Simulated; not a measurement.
Reaction (redistribution): `[OH][GeH2][NH][SiH](O)F` + `O[SiH2]C[SiH](O)Cl` → `O[Si@H](Cl)C[Si@@H](O)F` + `O[SiH2][NH][GeH2][OH]`

Isolated molecules relaxed with PBE0-D4/def2-TZVP; ΔE leaves out vibrations. CBS: MP2 limit from def2 TZ/QZ plus the TZ coupled-cluster correction, frozen cores. Functionals use def2-TZVPP. B3LYP here is the variant with VWN-RPA as its local correlation; programs differ in this. For Ge outer-core shells are correlated without core-valence functions, which leaves a few kJ/mol of doubt a bond. Scalar relativity is left out up to krypton. One conformer a species, not always the lowest.

(1) Is it downhill or uphill in electronic energy at CCSD(T)/CBS, and by how much? (Estimate.)

(2) What do these levels give: PBE0-D4, B3LYP-D4, ωB97M-V, PBE, r2SCAN, HF/def2-TZVPP, CCSD/def2-TZVPP, CCSD(T)/def2-TZVPP, HF/def2-QZVPP, HF/CBS(def2), MP2/CBS(def2), CCSD/CBS(def2)? (Estimate.)

Largest T1 diagnostic among the species: 0.012.

Answers

(1) The calculation gave: Uphill: ΔE = +16.4 kJ/mol.

(2) The calculation gave: PBE0-D4 17.0, B3LYP-D4 16.6, ωB97M-V 16.0, PBE 15.5, r2SCAN 16.1, HF/def2-TZVPP 13.0, CCSD/def2-TZVPP 16.5, CCSD(T)/def2-TZVPP 17.2, HF/def2-QZVPP 13.0, HF/CBS(def2) 13.0, MP2/CBS(def2) 16.4, CCSD/CBS(def2) 15.7 kJ/mol.

In def2-TZVPP, CCSD(T) changes the Hartree–Fock value by +4.2 kJ/mol (the triples alone add +0.7 kJ/mol) and MP2 changes it by +4.2 kJ/mol.

Wall times of runs on species here (12 to 13 atoms): B3LYP-D4/def2-TZVPP single point (4 runs), 4.2 to 11 s each; MP2/def2-QZVPP single point (4 runs), 4.8 to 13 s each; wB97M-V/def2-TZVPP single point (4 runs), 6 to 14 s each; PBE0-D4/def2-TZVP relaxation (4 runs), 25 to 45 s each. They ran on one NVIDIA H100 GPU, with 2 threads of AMD EPYC 7R13. The hosts and some GPUs were shared, and the program was a development build.
